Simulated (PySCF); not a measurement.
AlH3O3, SMILES [OH][Al]([OH])[OH]. Heavy atoms are numbered as in [Al:1]([OH:2])([OH:4])[OH:6]. Hydrogens are named by the atom that carries them.

The structure is a stationary point at B3LYP-D3(BJ)/def2-SVP. The isomer is the one that the SMILES or the coordinates give; other isomers of the formula were not compared. One conformer was computed; it need not be the lowest.

Method: ωB97X/def2-TZVPD (PySCF).

Mulliken values depend strongly on the basis, most of all with diffuse functions as here. ESP charges are fitted to the potential on shells at 1.4 to 2.0 van der Waals radii. Atomic charges (e), one atom of each kind:

```tsv
atom	IAO	meta-Löwdin	ESP fit	Mulliken
Al1	1.43	1.35	(withheld)	0.57
O2 (OH)	-0.85	-0.80	(withheld)	-0.48
H on O2	0.37	0.35	(withheld)	0.29
```

Q: Some entries are withheld; supply them. (An estimate is asked for; the answer gives what the named calculation found.)

A: 
- Al1, ESP fit: 1.35
- O2 (OH), ESP fit: -0.90
- H on O2, ESP fit: 0.45
